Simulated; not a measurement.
Input file:

```yaml
crystal:
  periodic: [false, false, false]
  atoms:
    - { symbol: Hf, position_ang: [0.0, 0.0, 0.0] }
    - { symbol: O, position_ang: [0.0, 0.0, 2.42] }
    - { symbol: H, position_ang: [-0.9095, -0.2814, 2.7571] }
    - { symbol: F, position_ang: [1.8671, 0.0, -0.6593] }
    - { symbol: F, position_ang: [-0.9326, 1.6157, -0.6593] }
    - { symbol: F, position_ang: [-0.9326, -1.6157, -0.6593] }
    - { symbol: P, position_ang: [1.4979, -2.2747, 0.905] }
    - { symbol: H, position_ang: [0.7017, -3.4444, 0.7861] }
    - { symbol: H, position_ang: [2.6682, -2.4171, 0.1133] }
    - { symbol: H, position_ang: [0.7549, -1.1463, 2.1706] }
basis:
  gaussian: { orbitals: def2-SVP }
hamiltonian:
  xc: r2scan
relax:
  f_tol: 0.15
  max_steps: 25
  restrain:
    - { distance: [0, 6], at: 2.57, k: 30.0 }
    - { distance: [9, 1], at: 1.01, k: 30.0 }
    - { distance: [0, 1], at: 3.27, k: 30.0 }
    - { distance: [9, 6], at: 2.62, k: 30.0 }
output:
  orbitals: {}
```

Launched with:

```bash
$ dft run input.yaml --threads 4 --pin off --max-ram 5120MiB --backend cpu --events-out ev --progress --plain --runs-dir out
```

Hardware: 4 threads of Arm Neoverse V2 (shared host).

Problem. Roughly how long does this run take, and how much memory?

Solution. 77 s, with a peak of 0.23 GiB, for 18 ionic steps.
